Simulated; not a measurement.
Gas-phase electronic energies from the program, PBE0-D4/def2-TZVP geometries. CCSD(T)/CBS is the MP2 limit (def2-TZVPP, def2-QZVPP) plus CCSD(T) − MP2 in def2-TZVPP, frozen cores. This one scheme is used for every species. Functionals use def2-TZVPP. Triplets are unrestricted, without spin–orbit coupling. For Ga outer-core shells are correlated without core-valence functions, which leaves a few kJ/mol of doubt a bond. Scalar relativity is left out up to krypton. Each species was taken in one conformer, which may not be the lowest.

`C[NH][Ga]([CH3])[CH3]` → `[CH2]` (triplet) + `C[NH][GaH][CH3]`  (formal loss of a carbene)

CCSD(T)/CBS gives +471.6 kJ/mol.

Q: Another level gave +438.7 kJ/mol. Which?
A. CCSD/def2-TZVPP
B. LC-ωPBE/def2-TZVPP
C. PBE-D4/def2-TZVPP
D. r2SCAN0/def2-TZVPP

A: D. r2SCAN0 438.7, PBE-D4 472.0, CCSD/def2-TZVPP 447.2, LC-ωPBE 454.8 kJ/mol.

Q: What do rigid-rotor, harmonic-oscillator terms from PBE0-D4/def2-TZVP frequencies (298.15 K, 1 bar) make of the CCSD(T)/CBS value? (Estimate.)

A: the program gave: ΔZPE = -30.2 kJ/mol, ΔH = +445.7 kJ/mol, ΔS = 149 J/(mol·K), ΔG = +401.2 kJ/mol. Open shells count their whole term as degenerate. Modes under 50 cm⁻¹ make the entropy rough.

Largest T1 diagnostic among the species: 0.013.

The D4 term adds +9.7 kJ/mol with B3LYP and +5.4 kJ/mol with PBE0; it sums over pairs of atoms, weighted by their polarisabilities, and B3LYP, whose exchange is more repulsive, gets the larger term. From PBE to PBE0 (25 % exact exchange), in def2-TZVPP and without D4, ΔE moves by −7.7 kJ/mol. Leaving LDA and LC-ωPBE aside and taking each functional with its dispersion term where it has one, the values, not all of them listed here, spread over 34.4 kJ/mol, from r2SCAN0-D4 to ωB97X-V. LDA lies +67.9 kJ/mol from PBE without D4.

CCSD(T)/CBS has its own doubt, a few kJ/mol and more with outer-core shells, so smaller differences from it don't rank the levels.

B3LYP here is the variant with VWN-RPA as its local correlation; programs differ in this.

Wall times of runs on species here (3 to 15 atoms): PBE-D4/def2-TZVPP single point (3 runs), 0.5 to 3.3 s each on 2 to 4 threads, plus one NVIDIA H100 GPU for one of the runs; PBE0-D4/def2-TZVP vibrational analysis (3 runs), 1.9 s to 2.4 min each on 2 to 4 threads, plus one NVIDIA H100 GPU for one of the runs. They ran on AMD EPYC 7B13 or AMD EPYC 7R13. The hosts and some GPUs were shared, so the times are rough. The program was a development build.
